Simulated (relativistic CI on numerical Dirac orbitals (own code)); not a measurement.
Method of calculation: Dirac-Coulomb-Breit CI, separate exchange-only KLI orbitals for each configuration, QED by a radiative potential, unscaled Slater integrals (own radial code, finite nucleus).

The strongest absorption lines from the ground level of an ion, among the configurations computed and to levels below about 159 eV (vacuum wavelength in Å, gf): 90.922 (19), 91.747 (40), 92.433 (30), 109.22 (0.99), 110.22 (0.9), 111.21 (0.9), 111.43 (1.1), 115.44 (0.87).

**Question.** Which ion is it?
A. Pa¹⁴⁺
B. Fr¹⁰⁺
C. Pa¹²⁺
D. Ac¹²⁺

**Answer.** A. Pa¹⁴⁺ has 77 electrons and the ground level 5s2 5p6 5d9 2D_5/2; the strongest line goes to 5s2 5p6 5d8 5f 2F°_7/2. The pattern of lines fixes the number of electrons, and along that sequence the line energies rise steadily with the charge (about as its square where n changes within one kind of shell, about linearly where n is kept but much faster in heavy ions where fine structure, which grows about as Z⁴, sets the gap, and irregularly where shells cross), which fixes Z. Configurations outside the model, such as inner-shell arrays, can give stronger lines. At this charge energies of transitions that change n are usually good to better than 1 %, and those within a shell (Δn = 0) to a few per cent. Levels and lines within the n = 5 or 6 shells can be off by up to 10 % or somewhat more, and those that change n by about 2 %, since core polarisation is missing.

LS names give the leading component of a level, which can be under half, so a name can repeat, a term be missing and a line seem to break the LS rules.

The run behind this took 3.4 s of wall time on one thread of Arm Neoverse N1. The host was shared, so the time is rough.
